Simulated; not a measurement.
```yaml
crystal:
  periodic: [false, false, false]
  atoms:
    - {symbol: C, position_ang: [-0.388546, 1.408871, -0.037349]}
    - {symbol: N, position_ang: [0.402914, 0.619096, 0.416001]}
    - {symbol: Si, position_ang: [0.474696, -1.011531, 0.153246]}
    - {symbol: Cl, position_ang: [-0.946241, -1.668106, -1.064839]}
    - {symbol: H, position_ang: [-1.173719, 1.144764, -0.691283]}
    - {symbol: H, position_ang: [-0.319450, 2.427698, 0.214231]}
    - {symbol: H, position_ang: [1.726732, -1.308120, -0.443773]}
    - {symbol: H, position_ang: [0.312030, -1.667585, 1.400295]}
basis:
  gaussian: {orbitals: def2-mTZVP}
hamiltonian: {xc: {name: wB97M-V}}
```

```sh
$ dft run in.yaml --threads 2 --pin off --events-out ev --progress --plain --max-ram 4352MiB
```

It prints (some lines left out):

```
Functional definition: wB97M-V
950 factors; their error is unknown
258 factors; integrals over basis functions are off by at most 5.8e-6 eV
mean field evaluation 1: about -22988.0285 eV, gradient 4.4e1 eV
mean field evaluation 2: about -22988.1413 eV, gradient 4.3e1 eV
mean field evaluation 4: about -22991.7620 eV, gradient 1.9e0 eV
mean field evaluation 8: about -22991.7769 eV, gradient 7.5e-2 eV
mean field evaluation 16: about -22991.8389 eV, gradient 3.8e-5 eV
mean field -22991.83893969 eV, -844.9344966056 hartree, gradient 1.0e-5 eV, S^2 0.000000; 0 other end points of the search recorded, 0 dependent functions left out
reference -22991.83898482 eV, -844.9344982640 hartree; 24, 24 occupied and 70, 70 virtual orbitals, 950 factors
Total energy: -22991.83898482 eV, -844.9344982640 hartree
```

Run time 6.5 s (2 threads of an Arm Neoverse V1 on a shared host); peak host memory 0.26 GiB.
